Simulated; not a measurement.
The numbers below are computed, except where a source is named.
All-electron atom: the protactinium ion Pa26+ in [Kr] 4d10 4f14 5s2 5p3 (the NIST ground configuration). Level of theory: Dirac Kohn-Sham, LDA (Slater exchange, Perdew-Wang correlation), spin-unpolarised, spherical densities, point nucleus; open shells are shared between the two j in proportion to 2j + 1 (a radial shooting solver on a logarithmic mesh with Libxc functionals).

Unscreened Slater integrals over Kohn-Sham orbitals (cm^-1). Large and small components are both included. Empty in this configuration: 5d3/2.

integral,value
"F0(5p3/2,5p3/2)",278350
"F2(5p3/2,5p3/2)",149950
"F0(5p3/2,5p1/2)",288820
"G2(5p3/2,5p1/2)",147950
"F0(5p3/2,5s1/2)",291810
"G1(5p3/2,5s1/2)",189390
"F0(5p3/2,4f7/2)",340220
"F2(5p3/2,4f7/2)",111450
"G2(5p3/2,4f7/2)",33910
"G4(5p3/2,4f7/2)",31889
"F0(5p3/2,5d3/2)",271480
"F2(5p3/2,5d3/2)",144540
"G1(5p3/2,5d3/2)",183380
"G3(5p3/2,5d3/2)",117420
"F0(5p1/2,5p1/2)",301450
"F0(5p1/2,5s1/2)",305000
"G1(5p1/2,5s1/2)",210860
"F0(5p1/2,4f7/2)",362850
"G4(5p1/2,4f7/2)",39594
"F0(5p1/2,5d3/2)",280950
"G1(5p1/2,5d3/2)",178560
"F0(5s1/2,5s1/2)",308750
"F0(5s1/2,4f7/2)",369430
"G3(5s1/2,4f7/2)",44169
"F0(5s1/2,5d3/2)",283630
"G2(5s1/2,5d3/2)",136800
"F0(4f7/2,4f7/2)",562280
"F2(4f7/2,4f7/2)",291840
"F4(4f7/2,4f7/2)",188890
"F6(4f7/2,4f7/2)",137680
"F0(4f7/2,5d3/2)",328490
"F2(4f7/2,5d3/2)",102790
"G3(4f7/2,5d3/2)",32624
"G5(4f7/2,5d3/2)",27548
"F0(5d3/2,5d3/2)",265320
"F2(5d3/2,5d3/2)",140700

The run behind this took 0.21 s (wall time) on one thread (processor not recorded).
